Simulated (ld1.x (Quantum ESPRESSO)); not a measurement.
# Scattering properties, TM potential for tantalum (Ta)

Ta, norm-conserving Troullier–Martins (Kleinman–Bylander form), made with ld1.x (Quantum ESPRESSO) 7.5 (PBE, fully relativistic). Core [Kr] 4d10, reference 4f14 5s2 5p6 5d3 6s1 6p0 (charge +1). Waves: 5p (bound): rc 1.40 bohr; 5d (bound): rc 2.25 bohr; 4f (bound): rc 0.85 bohr; 5s (bound): rc 1.15 bohr. Local part: the s channel. Core correction: a·sin(br)/r model core inside 0.52 bohr.

Open shells are filled in proportion to 2j + 1 (rel_dist='average').

Occupied shells without a wave of their own: 6s. They enter only through the test configuration that unscreens the potential, and ld1.x also counts them in the model core charge.

The phase is arctan(r·u′/u) with u = r·R(r), unwrapped; energies in Ry, scanned from -8 to 5 Ry. A pole is an energy at which the radial function vanishes at the test radius. The pseudo phase is shifted by a multiple of π to meet the all-electron one at the reference energy, and phase errors are pseudo minus all-electron; the curves can meet again beyond the range given. Levels narrower than the energy grid can be missing from the lists of poles. n/a: not evaluated, since a narrow level or a reset projector energy made the automatic matching unsafe.

```
channel  radius (bohr)  reference energy (Ry)  poles, all-electron  poles, pseudo  unbroken range about the reference energy with phases within 0.05 rad  phase error 1 Ry above the reference energy (rad)
      s           2.44                  -5.88          -5.82, 2.96    -5.82, 2.81                                                             below -0.6                                             -0.000
   p1/2           2.44                  -3.89          -3.74, 4.40    -3.74, 4.83                                                                    n/a                                                n/a
   p3/2           2.44                  -3.25                -3.01    -3.01, 4.98                                                              below 0.8                                             -0.000
   d3/2           2.44                  -0.80                 0.14           0.13                                                              below 3.3                                             -0.000
   d5/2           2.44                  -0.75                 0.26           0.25                                                              below 3.2                                             -0.001
   f5/2           2.44                  -2.42                 4.07           4.34                                                                    n/a                                                n/a
   f7/2           2.44                  -2.27          -2.25, 4.11    -2.25, 4.37                                                              below 1.1                                             +0.001
```

A Bessel basis up to 400 Ry misses an occupied level by 2.36 Ry, so cutoffs and ghosts were not judged. ld1.x takes every shell without a wave as core, so the model core holds the 6s electrons as well and exchange and correlation see them twice. This cancels in the reference configuration, but the file is broken for other ones, and its errors say nothing about a proper core correction.

Phases in the f7/2 channel:

```csv
E (Ry),all-electron,pseudo
-8.00,1.429,1.429
-7.76,1.427,1.427
-7.52,1.425,1.425
-7.28,1.423,1.423
-7.04,1.420,1.420
-6.80,1.418,1.418
-6.56,1.415,1.415
-6.32,1.413,1.413
-6.08,1.410,1.410
-5.84,1.407,1.407
-5.60,1.403,1.403
-5.36,1.400,1.400
-5.12,1.396,1.396
-4.88,1.392,1.392
-4.64,1.388,1.388
-4.40,1.384,1.384
-4.16,1.379,1.379
-3.92,1.373,1.373
-3.68,1.367,1.367
-3.44,1.361,1.361
-3.20,1.353,1.353
-2.96,1.344,1.344
-2.72,1.331,1.331
-2.48,1.305,1.305
-2.24,-1.680,-1.680
-2.00,-1.802,-1.802
-1.76,-1.824,-1.824
-1.52,-1.841,-1.841
-1.28,-1.858,-1.858
-1.04,-1.878,-1.877
-0.80,-1.900,-1.899
-0.56,-1.926,-1.925
-0.32,-1.959,-1.956
-0.08,-1.999,-1.996
0.16,-2.052,-2.047
0.40,-2.124,-2.115
0.64,-2.226,-2.212
0.88,-2.380,-2.354
1.12,-2.623,-2.575
1.36,-2.999,-2.918
1.60,-3.470,-3.368
1.84,-3.874,-3.785
2.08,-4.141,-4.075
2.32,-4.311,-4.261
2.56,-4.422,-4.383
2.80,-4.501,-4.468
3.04,-4.559,-4.530
3.28,-4.605,-4.578
3.52,-4.642,-4.617
3.76,-4.673,-4.649
4.00,-4.701,-4.676
4.24,-4.725,-4.700
4.48,-4.749,-4.722
4.72,-4.771,-4.742
4.96,-4.793,-4.762
```

Run time: the calculation behind this needed 3.4 s (wall time) on one thread (processor not recorded).
